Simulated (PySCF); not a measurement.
MBr for M along the alkaline earths

PBE0 with triple-zeta basis sets in PySCF, for the lowest determinant that a PBE0 search found; no spin–orbit coupling. De refers to high-spin ground-configuration atoms. A positive dipole means M(−)Br(+).

| M | basis | state (unpaired electrons) | Re (Å) | ωe (cm⁻¹) | De (eV) | μ (D) |
| --- | --- | --- | --- | --- | --- | --- |
| Be | x2c-TZVPPall | doublet (σ ↑) | 1.967 | 699 | 3.57 | -0.72 |
| Mg | x2c-TZVPPall | doublet (σ ↑) | 2.364 | 365 | 2.87 | -3.30 |
| Ca | def2-TZVPP | doublet (σ ↑) | 2.596 | 286 | 3.88 | -4.12 |
| Sr | x2c-TZVPPall | doublet (σ ↑) | 2.727 | 216 | 3.89 | -4.70 |
| Ba | x2c-TZVPPall | doublet (σ ↑) | 2.838 | 194 | 4.31 | -5.06 |
| Ra | cc-pVTZ-X2C/cc-pVTZ-DK | doublet (σ ↑) | 2.949 | 169 | 3.83 | -6.07 |

The shortest bond is that of BeBr (1.967 Å), the longest that of RaBr (2.949 Å). BaBr is bound most strongly (4.31 eV) and MgBr least (2.87 eV).

The rows differ in basis set, which adds steps of its own.

Down a group the atoms grow and get heavier, so bonds lengthen and wavenumbers fall; this series shows no clear exception.

Spin–orbit coupling is left out, which matters for elements this heavy, above all for dissociation energies. States were picked by a PBE0 search and need not be the measured ground states.
